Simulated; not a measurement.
Reactions of CH$_{7}$AlO$_{2}$Si (`[CH3][AlH][O][SiH2]O`).

Computed with an electronic-structure code on PBE0-D4/def2-TZVP structures; ΔE is electronic, products minus reactants. CBS: MP2 limit from def2 TZ/QZ plus the TZ coupled-cluster correction, frozen cores. This one scheme is used for every species. Functionals use def2-TZVPP. For Se outer-core shells are correlated without core-valence functions, which leaves a few kJ/mol of doubt a bond. Scalar relativity is left out up to krypton. Each species was taken in one conformer, which may not be the lowest. Close contacts that the SMILES don't draw, and that count in the energies: H···Al 1.94 Å in `B[Se][AlH][CH3]`.

```json
{"reaction": "`[CH3][AlH][O][SiH2]O` + `B[SeH]` → `B[Se][AlH][CH3]` + `O[SiH2]O`", "r2SCAN-D4 (kcal/mol)": "8.2", "ωB97M-V (kcal/mol)": "9.7"}
{"reaction": "`[CH3][AlH][O][SiH2]O` + `N[SiH2][AlH2]` → `O[SiH2]N[SiH2][AlH2]` + `[CH3][AlH][OH]`", "r2SCAN-D4 (kcal/mol)": "13.7", "ωB97M-V (kcal/mol)": "13.5"}
{"reaction": "`[CH3][AlH][O][SiH2]O` + `C=S` → `O[SiH2]C=S` + `[CH3][AlH][OH]`", "r2SCAN-D4 (kcal/mol)": "28.0", "ωB97M-V (kcal/mol)": "29.0"}
{"reaction": "`[CH3][AlH][O][SiH2]O` + `CC(O)=S` → `CC(=S)O[SiH2]O` + `[CH3][AlH][OH]`", "r2SCAN-D4 (kcal/mol)": "14.6", "ωB97M-V (kcal/mol)": "14.0"}
{"reaction": "`[CH3][AlH][O][SiH2]O` + `FB(F)[SeH]` → `C[Se]B(F)F` + `O[SiH2][O][AlH2]`", "r2SCAN-D4 (kcal/mol)": "12.6", "ωB97M-V (kcal/mol)": "12.2"}
{"reaction": "`[CH3][AlH][O][SiH2]O` + `NC[SiH2]N` → `CN[SiH2]CN` + `O[SiH2][O][AlH2]`", "r2SCAN-D4 (kcal/mol)": "22.7", "ωB97M-V (kcal/mol)": "21.6"}
{"reaction": "`[CH3][AlH][O][SiH2]O` + `[SiH3]P[SiH3]` → `O[SiH2]P[SiH3]` + `[CH3][AlH][O][SiH3]`", "r2SCAN-D4 (kcal/mol)": "5.6", "ωB97M-V (kcal/mol)": "5.7"}
```

Task: Give the CCSD(T)/CBS values in the same order. (An estimate is asked.)

Result: The calculation gave: 8.5, 13.5, 29.3, 13.7, 11.6, 21.6, 5.9 kcal/mol.

Largest T1 diagnostic: 0.017, for `CC(O)=S`.

Wall times of runs on species here (4 to 15 atoms): PBE0-D4/def2-TZVPP single point (19 runs), 0.6 to 6 s each on 2 to 4 threads, plus one NVIDIA H100 GPU for one of the runs; B97M-V/def2-TZVPP single point (13 runs), 2.3 to 15 s each on 2 to 4 threads; PBE0-D4/def2-TZVP relaxation (19 runs), 3.9 s to 2.5 min each on 2 to 4 threads, plus one NVIDIA H100 GPU for one of the runs; PBE0-D4/def2-TZVP vibrational analysis (13 runs), 12 s to 3.6 min each on 2 to 4 threads. They ran on various AMD EPYC, Arm Neoverse and Intel Xeon processors (where recorded). Some hosts and some GPUs were shared with other jobs. The program was a development build.
